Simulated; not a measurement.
Results of a calculation; reference values are marked as such.
Ionisation of neutral mendelevium, [Rn] 5f13 7s2, to [Rn] 5f13 7s1 as the strength of local exchange is varied. Level of theory: scalar-relativistic Kohn-Sham, Slater X-alpha exchange (alpha = 2/3 is LDA exchange), no correlation, spin-polarised, spherical densities, finite nucleus; open shells are filled with parallel spins first (spin-orbit coupling, left out, can overturn this in heavy ions); Fermi nuclear charge, rms radius 5.89 fm (estimated from 0.836 A^(1/3) + 0.57 fm) (a radial shooting solver on a logarithmic mesh with Libxc functionals).

alpha  E(Md) (hartree)  exchange (hartree)  IE (eV)  -e of the level emptied (eV)  <r> of it (bohr)
0.609      -35533.9389           -486.2560    5.504                    3.127 (7s)             3.944
0.655      -35571.0514           -523.5734    5.714                    3.340 (7s)             3.891
0.667      -35580.7397           -533.3218    5.769                    3.397 (7s)             3.877
0.818      -35702.8942           -656.4640    6.495                    4.150 (7s)             3.715
0.849      -35728.0278           -681.8535    6.651                    4.313 (7s)             3.683
0.855      -35732.8945           -686.7718    6.681                    4.344 (7s)             3.677
?          -35651.8745           -604.9799    6.186                    3.827 (7s)             3.781

Which alpha was used in the last row?

Answer. alpha = 0.755. NIST Atomic Spectra Database: 6.6 +/- 0.07 eV (semi-empirical). The Delta-SCF value meets it near alpha = 0.83. Open shells are spherical and high-spin; term and fine-structure splittings are not resolved. Spin-orbit splitting is averaged out at the scalar-relativistic level.

Timing: 14 timed runs behind this took 0.42 to 0.49 s of wall time each (median 0.45 s), on one thread (processor not recorded).
